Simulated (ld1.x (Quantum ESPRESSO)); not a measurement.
Cutoff test, Ga (Z = 31), RRKJ

Ga, norm-conserving RRKJ (Kleinman–Bylander form), made with ld1.x (Quantum ESPRESSO) 7.5 (LDA (PZ), scalar-relativistic). Core [Ne], reference 3s2 3p6 3d10 4s2 4p1. Waves: 3s (bound): rc 1.00 bohr; 3p (bound): rc 0.95 bohr; 3d (bound): rc 0.90 bohr. Local part: all-electron potential smoothed inside 0.90 bohr (lloc = -1). Core correction: a·sin(br)/r model core inside 0.75 bohr.

Occupied shells without a wave of their own: 4p, 4s. They enter only through the test configuration that unscreens the potential, and ld1.x also counts them in the model core charge.

The pseudo-atom Hamiltonian at the reference potential is diagonalised in spherical Bessel functions j_l(qr) that vanish at 20 bohr, with q² up to the cutoff. All-electron valence levels (Ry): 3s -10.8359, 4s -0.6743, 3p -7.2509, 4p -0.2013, 3d -1.4259.

**Question.** How do the lowest levels (Ry) of each channel move with the cutoff, and are there ghosts?

**Answer.**

| cutoff (Ry) | s #1 | s #2 | s #3 | p #1 | p #2 | d #1 | f #1 | f #2 | Σ f·Δε (mRy) |
| --- | --- | --- | --- | --- | --- | --- | --- | --- | --- |
| 8 | -8.2826 | -0.4080 | -0.0042 | -1.6325 | -0.0272 | 0.0494 | 0.1046 | 0.2286 | 54308.9 |
| 15 | -10.0445 | -0.5763 | -0.0185 | -3.3420 | -0.0715 | 0.0488 | 0.1046 | 0.2286 | 40140.7 |
| 25 | -10.6031 | -0.6672 | -0.0258 | -5.0634 | -0.1191 | 0.0479 | 0.1046 | 0.2286 | 28457.5 |
| 35 | -10.6281 | -0.6798 | -0.0268 | -6.1653 | -0.1547 | 0.0468 | 0.1046 | 0.2286 | 21723.3 |
| 50 | -10.6861 | -0.6809 | -0.0269 | -6.8882 | -0.1830 | 0.0417 | 0.1046 | 0.2286 | 17188.7 |
| 70 | -10.7823 | -0.6853 | -0.0272 | -7.1862 | -0.1983 | -0.0553 | 0.1046 | 0.2286 | 14214.0 |
| 100 | -10.8316 | -0.6879 | -0.0274 | -7.2495 | -0.2034 | -0.6138 | 0.1046 | 0.2286 | 8140.7 |
| 140 | -10.8353 | -0.6881 | -0.0274 | -7.2507 | -0.2038 | -1.2573 | 0.1046 | 0.2286 | 1690.0 |
| 180 | -10.8358 | -0.6882 | -0.0274 | -7.2509 | -0.2039 | -1.4108 | 0.1046 | 0.2286 | 153.1 |
| 260 | -10.8359 | -0.6882 | -0.0274 | -7.2509 | -0.2039 | -1.4256 | 0.1046 | 0.2286 | 4.3 |
| 400 | -10.8359 | -0.6882 | -0.0274 | -7.2509 | -0.2039 | -1.4260 | 0.1046 | 0.2286 | 0.0 |

Result: no extra level below or beside the all-electron valence levels (s, p, d, f tested); 10 mRy is reached at 230 Ry and 1 mRy at over 300 Ry.

ld1.x takes every shell without a wave as core, so the model core holds the 4p, 4s electrons as well and exchange and correlation see them twice. This cancels in the reference configuration, but the file is broken for other ones, and its errors say nothing about a proper core correction. Its largest configuration-test error is -3123 meV.

Cost: the run behind this took 1.5 s on one thread (processor not recorded).
